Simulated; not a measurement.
`NC(O)(F)[SiH3]` + H₂Se → `OC(F)([SiH3])[SeH]` + NH₃  (substitution at a C–N bond)

Computed with an electronic-structure code on PBE0-D4/def2-TZVP structures; ΔE is electronic, products minus reactants. CCSD(T)/CBS is the MP2 limit (def2-TZVPP, def2-QZVPP) plus CCSD(T) − MP2 in def2-TZVPP, frozen cores. This one scheme is used for every species. DFT in def2-TZVPP. For Se outer-core shells are correlated without core-valence functions, which leaves a few kJ/mol of doubt a bond. Scalar relativity is left out up to krypton. One conformer a species, not always the lowest.

```tsv
level	ΔE (kJ/mol)
r2SCAN0	21.2
BHLYP	27.5
```

Task: What does CCSD(T)/CBS give? (Best estimate.)

Result: the program gave: +11.3 kJ/mol. The listed levels differ from it by 9.9, 16.2 kJ/mol.

Largest T1 diagnostic among the species: 0.012.

From BLYP to BHLYP (50 % exact exchange), in def2-TZVPP and without D4, ΔE moves by +12.9 kJ/mol. The D4 term adds −5.5 kJ/mol with B3LYP and −2.9 kJ/mol with PBE0; it sums over pairs of atoms, weighted by their polarisabilities, and B3LYP, whose exchange is more repulsive, gets the larger term.

CCSD(T)/CBS has its own doubt, a few kJ/mol and more with outer-core shells, so smaller differences from it don't rank the levels.

B3LYP here is the variant with VWN-RPA as its local correlation; programs differ in this.

Wall-clock times of runs on species here (3 to 11 atoms): PBE0-D4/def2-TZVPP single point (4 runs), 0.46 to 3.8 s each; CCSD(T)/def2-TZVPP single point (4 runs), 1.4 s to 3.1 min each. They ran on 2 to 4 threads of various AMD EPYC and Arm Neoverse processors. The hosts were shared with other jobs. The program was a development build.
